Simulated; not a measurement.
The numbers below are computed, except where a source is named.
Spin polarisation of the 5f9 shell in Bk. Start: [Rn] 5f(up 4.5, down 4.5) 7s2; electrons of 5f are moved from spin down to spin up, other shells keep equal spins. Level of theory: scalar-relativistic Kohn-Sham, LDA (Slater exchange, Perdew-Wang correlation), spin-polarised, spherical densities, point nucleus (a radial shooting solver on a logarithmic mesh with Libxc functionals).

moment (Bohr magnetons)	E - E(0) (eV)	e(5f up) (eV)	e(5f down) (eV)	7s down minus up (eV)	6p down minus up (eV)
0	0.000	-3.736	-3.736	0.000	0.000
1	-0.126	-3.980	-3.474	0.050	0.355
2	-0.506	-4.206	-3.195	0.100	0.711
3	-1.138	-4.413	-2.896	0.151	1.067
4	-2.023	-4.601	-2.579	0.203	1.425
5	-3.160	-4.768	-2.242	0.256	1.786

At moment 5 the spin-polarisation energy is -3.160 eV and the 5f exchange splitting 2.526 eV, that is 0.505 eV per Bohr magneton; E = -I m^2/4 would give I = 0.506 eV.

Cost: 6 timed runs behind this took 0.42 to 0.43 s of wall time each (median 0.43 s), on one thread (processor not recorded).
